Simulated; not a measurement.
Results of a calculation; reference values are marked as such.
Bh VI, 102 electrons, occupied as [Rn] 5f14 6d2.

Code: a radial shooting solver on a logarithmic mesh with Libxc functionals. Model: Dirac Kohn-Sham, relativistic LDA (MacDonald-Vosko exchange, VWN5 correlation), spin-unpolarised, spherical densities, finite nucleus; open shells fill j = l - 1/2 first; Fermi nuclear charge, rms radius 5.97 fm (estimated from 0.836 A^(1/3) + 0.57 fm).

Energy parts (hartree):
| part | energy |
|---|---|
| total | -41645.0110 |
| kinetic | 56309.2933 |
| electron-nucleus | -112360.2076 |
| Hartree | 14900.8050 |
| exchange-correlation | -494.9018 |

Orbitals (lengths in bohr, moments of r in powers of bohr; r(90%) holds 90 % of the orbital's charge):
orbital  occ.  eigenvalue (hartree)  r(90%)
1s1/2       2             -6167.298  0.0203
2s1/2       2             -1227.844  0.0710
2p1/2       2             -1193.255  0.0604
2p3/2       4             -890.7307  0.0769
3s1/2       2             -326.2483   0.173
3p1/2       2             -309.7670   0.165
3p3/2       4             -237.2693   0.195
3d3/2       4             -211.6306   0.173
3d5/2       6             -198.4348   0.181
4s1/2       2             -91.96644   0.358
4p1/2       2             -84.06005   0.357
4p3/2       4             -63.76483   0.413
4d3/2       4             -51.42517   0.411
4d5/2       6             -47.96774   0.427
4f5/2       6             -31.63388   0.412
4f7/2       8             -30.63231   0.419
5s1/2       2             -24.08559   0.702
5p1/2       2             -20.65145   0.723
5p3/2       4             -15.03463   0.841
5d3/2       4             -10.02951   0.918
5d5/2       6              -9.21016   0.957
5f5/2       6              -3.44509    1.25
5f7/2       8              -3.29331    1.28
6s1/2       2              -5.56443    1.49
6p1/2       2              -4.41990    1.62
6p3/2       4              -3.37379    1.94
6d3/2       2              -2.05511    2.48
6d5/2       0              -1.95895    2.59

The highest occupied level is 6d3/2 at -55.922 eV. The density falls to 0.001 e/bohr^3 at r = 3.15 bohr. The electron density at the nucleus is 2.196e+07 e/bohr^3.

The run behind this took 0.19 s of wall time on one thread (processor not recorded).
